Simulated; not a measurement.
The numbers below are computed, except where a source is named.
The oganesson ion Og12+ is in [Rn] 5f14 6d6. Code: a radial shooting solver on a logarithmic mesh with Libxc functionals. Model: scalar-relativistic Kohn-Sham, PBEsol, spin-polarised, spherical densities, finite nucleus; Fermi nuclear charge, rms radius of each element as measured or else 0.836 A^(1/3) + 0.57 fm. Open shells are filled with parallel spins first. One electron is removed from 6p, 6d, 5f, 6s in turn, with full relaxation. Which removal costs least, and what does each cost?

Answer. 6d 208.10 eV; 6p 293.40 eV; 5f 348.88 eV; 6s 409.81 eV. The 6d electron leaves first.

Time and hardware: 5 timed runs behind this needed 0.35 to 0.39 s of wall time each (median 0.37 s), on one thread (processor not recorded).
